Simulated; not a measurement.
Ionisation ladder of fermium, from Fm XXIII to Fm XLIV. Each ion is in the ground configuration listed by NIST, and IE = E(next ion) - E(this ion). Calculated with a radial shooting solver on a logarithmic mesh with Libxc functionals: Dirac Kohn-Sham, exchange-only PBE, spin-unpolarised, spherical densities, finite nucleus; open shells fill j = l - 1/2 first; Fermi nuclear charge, rms radius 5.89 fm (estimated from 0.836 A^(1/3) + 0.57 fm).

species,configuration,E (hartree),"IE, Delta-SCF (eV)",-e(HOMO) (eV),HOMO,"IE, NIST (eV)",kind,error (eV)
Fm XXIII,[Xe] 4f14 5d10,-34714.8095,615.02,598.84,5d5/2,616,theory,-1.0
Fm XXIV,[Xe] 4f14 5d9,-34692.2079,647.64,631.26,5d5/2,647,theory,+0.6
Fm XXV,[Xe] 4f14 5d8,-34668.4076,680.65,664.08,5d5/2,680,theory,+0.7
Fm XXVI,[Xe] 4f14 5d7,-34643.3941,714.04,697.28,5d5/2,716,theory,-2.0
Fm XXVII,[Xe] 4f14 5d6,-34617.1535,747.81,730.87,5d5/2,749,theory,-1.2
Fm XXVIII,[Xe] 4f14 5d5,-34589.6718,781.95,764.82,5d5/2,782,theory,-0.1
Fm XXIX,[Xe] 4f14 5d4,-34560.9358,836.51,818.79,5d3/2,837,theory,-0.5
Fm XXX,[Xe] 4f14 5d3,-34530.1946,872.18,854.29,5d3/2,871,theory,+1.2
Fm XXXI,[Xe] 4f14 5d2,-34498.1425,908.20,890.13,5d3/2,909,theory,-0.8
Fm XXXII,[Xe] 4f14 5d1,-34464.7668,944.56,926.32,5d3/2,944,theory,+0.6
Fm XXXIII,[Xe] 4f14,-34430.0550,1109.1,1090.1,5p3/2,1110,theory,-0.9
Fm XXXIV,[Kr] 4d10 4f14 5s2 5p5,-34389.2980,1147.2,1128.1,5p3/2,1150,theory,-2.8
Fm XXXV,[Kr] 4d10 4f14 5s2 5p4,-34347.1393,1185.6,1166.4,5p3/2,1190,theory,-4.4
Fm XXXVI,[Kr] 4d10 4f14 5s2 5p3,-34303.5697,1224.2,1204.9,5p3/2,1230,theory,-5.8
Fm XXXVII,[Kr] 4d10 4f14 5s2 5p2,-34258.5804,1392.0,1370.6,5p1/2,1370,theory,+22.0
Fm XXXVIII,[Kr] 4d10 4f14 5s2 5p1,-34207.4246,1435.1,1413.5,5p1/2,1420,theory,+15.1
Fm XXXIX,[Kr] 4d10 4f14 5s2,-34154.6854,1562.5,1540.5,5s1/2,1550,theory,+12.5
Fm XL,[Kr] 4d10 4f14 5s1,-34097.2636,1606.8,1584.6,5s1/2,1600,theory,+6.8
Fm XLI,[Kr] 4d10 4f14,-34038.2160,1905.4,1868.2,4f7/2,1770,theory,+135.4
Fm XLII,[Kr] 4d10 4f13,-33968.1951,1980.4,1942.7,4f7/2,1850,theory,+130.4
Fm XLIII,[Kr] 4d10 4f12,-33895.4169,2056.5,2018.3,4f7/2,1940,theory,+116.5
Fm XLIV,[Kr] 4d10 4f11,-33819.8429,2133.6,2094.9,4f7/2,2030,theory,+103.6

Reference values: NIST Atomic Spectra Database (exp. = measured, semi-emp. = semi-empirical, theory = theoretical value adopted there). The ionisation energy per charge of the ion left behind rises most, in proportion, at Fm XLI ([Kr] 4d10 4f14), from 40.169 to 46.472 eV. Spin polarisation and multiplet splitting are left out, so open shells lie too high by an amount that depends on their filling.

Beside tabulated values, note that spin-unpolarised runs miss the spin-polarisation part of the exchange energy of open shells.

Timing: 23 timed runs behind this took 0.11 to 0.17 s of wall time each (median 0.15 s), on one thread (processor not recorded).
